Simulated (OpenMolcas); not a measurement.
## Levels of Rn2+ by method

```
Program             : OpenMolcas 26.06
Basis               : ANO-R1 [7s6p4d2f]
Scalar Hamiltonian  : X2C, finite nucleus
Active space        : 4 electrons in 3 orbitals (6p)
State averaging     : 2S+1 = 3 even, 3 roots; 2S+1 = 1 even, 6 roots
Spin-orbit coupling : RASSI with atomic mean-field integrals over the reference wave functions, term energies averaged over their components
```

Methods on the same reference wave functions:
A. CASSCF
B. SS-CASPT2, IPEA 0.25 Eh, imaginary shift 0.1 Eh (closed shells correlated: 5d 6s)

Energies in cm-1 above 6s2 6p4 3P2.

| Level | A | B |
| --- | --- | --- |
| 6s2 6p4 3P2 | 0.0 | 0.0 |
| 6s2 6p4 3P0 [54 %] | 12697 | 11790 |
| 6s2 6p4 3P1 | 28845 | 29010 |
| 6s2 6p4 1D2 | 37065 | 36620 |
| 6s2 6p4 1S0 [54 %] | 72991 | 71870 |

From A to B the spin-free energies of the other terms of 6s2 6p4 shown, above 3P, scale by factors of 0.92 to 0.93.

The lowest spin-free term lies below A's lowest term by 0.392 hartree in B.

CASPT2 does not keep the components of a term degenerate, so their means are used; among the terms shown or strongly mixed into the levels shown the widest spread is 81 cm-1 (6s2 6p4 1D, B). Spin-orbit splittings of 6p shells tend to come out small when the coupling is added on scalar orbitals. With the s shell closed, the reference lacks s² → p² mixing. Only configurations of the active space appear.

A share in square brackets marks a mixed level and gives the weight of the term that names it, the lowest over the columns.

Timing: of two timed runs behind this, the shorter took 1.6 s of wall time and the longer 5.2 s, on one thread (processor not recorded). Launch command: `OMP_NUM_THREADS=1 MOLCAS_MEM=1689 MOLCAS_PROJECT=a pymolcas a.inp > a.log`.
